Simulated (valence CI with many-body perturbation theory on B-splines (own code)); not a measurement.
Results of a calculation; reference values are marked as such.
**Hyperfine factors and g values of Ds⁶⁸⁺**

Method: valence CI with perturbative core correlation (CI+MBPT): six valence electrons over a frozen Dirac-Fock core [Kr], a basis of 7 s, 7 p, 8 d, 6 f, 4 g, 1 h functions for each j, with the one-electron correlation potential Σ1, the two-electron term Σ2, the three-electron term Σ3, Breit, model QED; selected CI, second order for the rest, scaled by the run's own slope (own B-spline code, finite nucleus).

No measured spectrum was set against this ion. As an estimate, large intervals hold to a few tenths of a per cent, small ones and those within an open d or f shell to about a per cent. Among the levels kept, up to 480 cm⁻¹ of a level comes from second order outside the variational space, and about a tenth of that is noise between levels of different J, which matters for small intervals. The list stops below the first excitations out of the core. Only levels of the ground parity were solved; by the run's estimate the other parity begins above the list, which can be wrong where configurations are misplaced.

A/g_I is the dipole constant over the nuclear g factor μ/I (μ in nuclear magnetons, uniformly magnetised nucleus), B/Q the quadrupole constant per barn. Both hold the static response of the core; the bare values leave it out. Large factors of s and p1/2 electrons are usually good to 5 to 10 %; those of open d and f shells near neutrality can be off by tens of per cent, and small factors of p3/2, d and f electrons come from cancelling terms and can be off by a factor of two or in sign, in half-filled shells by more. B is blank for J = 1/2, where it vanishes, and for nearly pure S terms. Energies count from the lowest level. Levels with J = 0 are left out.

Levels are named by their leading jj configuration (3d3/2^4 stands for four electrons in 3d with j = 3/2), which in mixed levels can hold well under half, so a name can repeat and another be missing. Letters in brackets count levels of one name in rising energy.

| Level | E (eV) | g | A/g_I (MHz) | A/g_I bare | B/Q (MHz/b) | B/Q bare |
| --- | --- | --- | --- | --- | --- | --- |
| (4d3/2^4 4d5/2^2) J=4 | 0.00 | 1.203 | 45300 | 48500 | 89400 | 85300 |
| (4d3/2^4 4d5/2^2) J=2 | 5.42 | 1.214 | 44700 | 48100 | -60500 | -57600 |
| (4d3/2^3 4d5/2^3) J=3 [a] | 136.83 | 1.297 | 25000 | 29100 | -10700 | -11000 |
| (4d3/2^3 4d5/2^3) J=4 [a] | 137.02 | 1.186 | 46700 | 49500 | 95600 | 92800 |
| (4d3/2^3 4d5/2^3) J=1 [a] | 140.23 | 1.191 | 51900 | 55200 | -29000 | -27100 |
| (4d3/2^3 4d5/2^3) J=5 | 142.67 | 1.127 | 60100 | 62400 | 57200 | 55600 |
| (4d3/2^3 4d5/2^3) J=6 | 143.03 | 1.092 | 69000 | 71000 | -114000 | -111000 |
| (4d3/2^3 4d5/2^3) J=2 [a] | 147.42 | 1.012 | 84300 | 85400 | -62600 | -59400 |
| (4d3/2^3 4d5/2^3) J=3 [b] | 148.65 | 1.069 | 73400 | 75200 | -5820 | -6820 |
| (4d3/2^3 4d5/2^3) J=1 [b] | 158.14 | 1.298 | 17000 | 20700 | 66300 | 63400 |
| (4d3/2^3 4d5/2^3) J=4 [b] | 158.49 | 1.050 | 77900 | 79500 | -103000 | -99700 |
| (4d3/2^3 4d5/2^3) J=3 [c] | 159.03 | 1.053 | 77300 | 78900 | -110000 | -105000 |
| (4d3/2^3 4d5/2^3) J=2 [b] | 159.45 | 1.116 | 62700 | 65000 | 141000 | 136000 |

The calculation behind this took 13 min on one thread of Intel Xeon at 2.3 GHz. The host was shared with other jobs.
